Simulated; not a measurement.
**A barrier at the coupled-cluster level**

Start structure (ZnNH4Cl, closed shell), relaxed at PBE0-D4/def2-TZVP:

```
7
angstrom
Zn -0.5901 -1.1358 0.1459
H -1.8251 -1.2754 1.0680
Cl 0.8564 -2.0112 -1.2203
H -0.1904 1.6011 0.5802
N 0.2578 0.8709 0.0394
H 0.2622 1.1453 -0.9373
H 1.2293 0.8051 0.3241
```

The step: ZnHCl ([Cl][ZnH]) + NH₃ → ZnNH₂Cl ([NH2][Zn][Cl]) + H₂; bonds formed: H2–H4; dative contacts that become bonds: Zn1–N5; bonds broken: Zn1–H2, H4–N5. Program: an electronic-structure code. Basis: def2-TZVPP and def2-QZVPP. Cores are frozen in the correlated methods. The 3s and 3p shells of Cu and Zn are frozen; filled d shells are correlated. Extrapolation: Hartree–Fock as exp(−7.88 √X), correlation as X^−2.97. Energies below are by CCSD(T) at an estimated basis limit (MP2 extrapolated from triple and quadruple zeta, plus CCSD(T) − MP2 in triple zeta).

Question: What are the electronic barrier and the energy of the step, from the start structure to the end structure? (An estimate is asked for; the value comes from the calculation.)

Answer: Computed: Barrier 44.52 kcal/mol; step energy 18.04 kcal/mol (uphill); reverse barrier, their difference, 26.48 kcal/mol. Barrier and step energy count from the start structure, the reverse barrier from the end structure.

The saddle point: One imaginary mode of 1335i cm⁻¹.
| pair | start (Å) | saddle (Å) | end (Å) |
| --- | --- | --- | --- |
| Zn1–N5 | 2.18 | 1.96 | 1.82 |
| H2–H4 | 3.34 | 1.00 | 0.75 |
| Zn1–H2 | 1.55 | 1.91 | 2.81 |
| H4–N5 | 1.01 | 1.40 | 2.96 |

Zero-point energy (harmonic, PBE0-D4): ZPE is 28.31 kcal/mol at the start and 24.53 kcal/mol at the saddle, so the barrier goes from 44.52 to 40.75 kcal/mol.

The T1 diagnostic stays at or below 0.014. The start structure is not quite a true minimum (one mode of 47i cm⁻¹).

The step is the kind of exchange with an N–H group that builds nitride films in atomic layer and chemical vapour deposition.

Labels in which every atom is bracketed show which atoms are joined, not bond orders.

For scale, one of the runs: CCSD(T)/def2-TZVPP, 193 basis functions, launched by `dft run in.yaml --threads 4 --pin off --events-out ev --progress --plain --max-ram 9574MiB`. The run took 30 s on 4 CPU threads of an Arm Neoverse V2 (shared host), with 2.1 GiB of host memory at its peak.
